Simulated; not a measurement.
H₇OSi₃ (`O[Si]([SiH3])[SiH3]`) radical. Charge 0, multiplicity 2.

```xyz
11

O     0.750    1.476   -1.407
Si    0.750    0.337   -0.196
Si   -0.354    1.239    1.649
Si   -0.008   -1.766   -0.887
H     1.062    1.197   -2.271
H    -1.762    1.627    1.354
H     0.370    2.435    2.155
H    -0.354    0.190    2.704
H    -1.432   -1.783   -1.332
H     0.828   -2.247   -2.023
H     0.150   -2.706    0.255
```

(1) List the harmonic frequencies (cm⁻¹, unscaled) at PBE0-D4/def2-TZVP. (An estimate is asked.)

(2) Is this a minimum?

(3) Give the ideal-gas thermochemistry at 298.15 K and 1 bar (rigid rotor, harmonic oscillator; point group C1, symmetry number 1).

(4) And at 400, 500, 600, 800 and 1000 K?

(5) Rotational constants (cm⁻¹)?

Answers

(1) The program gave: 83, 91, 95, 149, 165, 264, 353, 430, 464, 521, 534, 544, 811, 848, 876, 898, 922, 926, 938, 944, 2191, 2202, 2205, 2218, 2224, 2226, 3905.

(2) Yes, all 27 modes are real.

(3) Zero-point energy 167.6 kJ/mol; H(298) − E = 193.1 kJ/mol; entropy 387.6 J/(mol·K), of which translation 167.2, rotation 116.3, vibration 98.3, electronic 5.8; G(298) − E = 77.6 kJ/mol. Modes under 100 cm⁻¹ are hindered rotations or soft bends, so the harmonic entropy is rough.

(4) 
```json
{"T (K)": "400", "H − E (kJ/mol)": "207.6", "S (J/mol/K)": "429.2", "G − E (kJ/mol)": "35.9"}
{"T (K)": "500", "H − E (kJ/mol)": "223.6", "S (J/mol/K)": "464.9", "G − E (kJ/mol)": "-8.8"}
{"T (K)": "600", "H − E (kJ/mol)": "241.1", "S (J/mol/K)": "496.7", "G − E (kJ/mol)": "-56.9"}
{"T (K)": "800", "H − E (kJ/mol)": "279.2", "S (J/mol/K)": "551.3", "G − E (kJ/mol)": "-161.9"}
{"T (K)": "1000", "H − E (kJ/mol)": "320.4", "S (J/mol/K)": "597.3", "G − E (kJ/mol)": "-276.9"}
```

(5) 0.1373, 0.06274, 0.04598.

Wall times of runs on this molecule (11 atoms): PBE0-D4/def2-TZVP relaxation, 72 s; PBE0-D4/def2-TZVP vibrational analysis, 3.5 min. They ran on 4 threads of Intel Xeon Platinum 8259CL. The hosts were shared with other jobs. The program was a development build.
